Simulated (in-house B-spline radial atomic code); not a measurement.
Successive ionisation energies of astatine; each step leads to the configuration of the next row (after the last: bare). Dirac energy differences include first-order Breit, QED and recoil terms. NIST's values go from ground level to ground level; the uncertainty of those that are theory runs from under 0.1 % in few-electron ions to several per cent in heavy many-electron ones. Computed with a radial B-spline atomic code at the basis-set limit: Dirac-Hartree-Fock, average of the configuration, finite nuclei.

```json
{"ion": "At70+", "configuration": "[Ne] 3s2 3p3", "ionisation energy (eV)": "8714.3", "tabulated value (eV)": "8480", "computed minus tabulated (eV)": "234", "highest orbital": "3p3/2", "largest mean radius (bohr)": "0.15727"}
{"ion": "At71+", "configuration": "[Ne] 3s2 3p2", "ionisation energy (eV)": "8867.6", "tabulated value (eV)": "9330", "computed minus tabulated (eV)": "-462", "highest orbital": "3p3/2", "largest mean radius (bohr)": "0.15659"}
{"ion": "At72+", "configuration": "[Ne] 3s2 3p1", "ionisation energy (eV)": "?", "tabulated value (eV)": "?", "computed minus tabulated (eV)": "?", "highest orbital": "?", "largest mean radius (bohr)": "?"}
{"ion": "At73+", "configuration": "[Ne] 3s2", "ionisation energy (eV)": "9833.4", "tabulated value (eV)": "9830", "computed minus tabulated (eV)": "3", "highest orbital": "3s1/2", "largest mean radius (bohr)": "0.15243"}
{"ion": "At74+", "configuration": "[Ne] 3s1", "ionisation energy (eV)": "9993.9", "tabulated value (eV)": "9990", "computed minus tabulated (eV)": "4", "highest orbital": "3s1/2", "largest mean radius (bohr)": "0.15186"}
{"ion": "At75+", "configuration": "[He] 2s2 2p6", "ionisation energy (eV)": "22101.0", "tabulated value (eV)": "21210", "computed minus tabulated (eV)": "891", "highest orbital": "2p3/2", "largest mean radius (bohr)": "0.062602"}
{"ion": "At76+", "configuration": "[He] 2s2 2p5", "ionisation energy (eV)": "22517.8", "tabulated value (eV)": "21600", "computed minus tabulated (eV)": "918", "highest orbital": "2p3/2", "largest mean radius (bohr)": "0.06236"}
{"ion": "At77+", "configuration": "[He] 2s2 2p4", "ionisation energy (eV)": "?", "tabulated value (eV)": "?", "computed minus tabulated (eV)": "?", "highest orbital": "?", "largest mean radius (bohr)": "?"}
{"ion": "At78+", "configuration": "[He] 2s2 2p3", "ionisation energy (eV)": "23362.2", "tabulated value (eV)": "22420", "computed minus tabulated (eV)": "942", "highest orbital": "2p3/2", "largest mean radius (bohr)": "0.061879"}
{"ion": "At79+", "configuration": "[He] 2s2 2p2", "ionisation energy (eV)": "23789.7", "tabulated value (eV)": "25580", "computed minus tabulated (eV)": "-1790", "highest orbital": "2p3/2", "largest mean radius (bohr)": "0.06164"}
{"ion": "At80+", "configuration": "[He] 2s2 2p1", "ionisation energy (eV)": "24221.0", "tabulated value (eV)": "26090", "computed minus tabulated (eV)": "-1869", "highest orbital": "2p3/2", "largest mean radius (bohr)": "0.061402"}
{"ion": "At81+", "configuration": "[He] 2s2", "ionisation energy (eV)": "26728.8", "tabulated value (eV)": "26730", "computed minus tabulated (eV)": "-1", "highest orbital": "2s1/2", "largest mean radius (bohr)": "0.061166"}
{"ion": "At82+", "configuration": "[He] 2s1", "ionisation energy (eV)": "27138.5", "tabulated value (eV)": "27139", "computed minus tabulated (eV)": "0", "highest orbital": "2s1/2", "largest mean radius (bohr)": "0.060926"}
{"ion": "At83+", "configuration": "1s2", "ionisation energy (eV)": "?", "tabulated value (eV)": "?", "computed minus tabulated (eV)": "?", "highest orbital": "?", "largest mean radius (bohr)": "?"}
{"ion": "At84+", "configuration": "1s1", "ionisation energy (eV)": "109886.2", "tabulated value (eV)": "109887.2", "computed minus tabulated (eV)": "-1", "highest orbital": "1s1/2", "largest mean radius (bohr)": "0.015126"}
```

Task: Fill in the row of At72+.

Result: ionisation energy (eV): 9021.8; tabulated value (eV): 9500; computed minus tabulated (eV): -478; highest orbital: 3p3/2; largest mean radius (bohr): 0.1559.

Task: Fill in the row of At77+.

Result: ionisation energy (eV): 22938.2; tabulated value (eV): 22030; computed minus tabulated (eV): 908; highest orbital: 2p3/2; largest mean radius (bohr): 0.062119.

Task: Fill in the row of At83+.

Result: ionisation energy (eV): 107923.3; tabulated value (eV): 107930; computed minus tabulated (eV): -7; highest orbital: 1s1/2; largest mean radius (bohr): 0.015209.

Task: Where is the largest jump?

Result: From At82+ to At83+, by a factor of 3.98 (27138 to 107920 eV); the highest orbital goes from 2s1/2 to 1s1/2.

Where a p, d or f electron is removed, the computed value is a mean over both j, so it misses the tabulated one by a part of the spin-orbit splitting; averaging over terms and missing correlation add to the gap, relatively most at low charge.

Cost: 15 timed runs behind this took 0.09 to 0.47 s of wall time each (median 0.36 s), on one thread (processor not recorded).
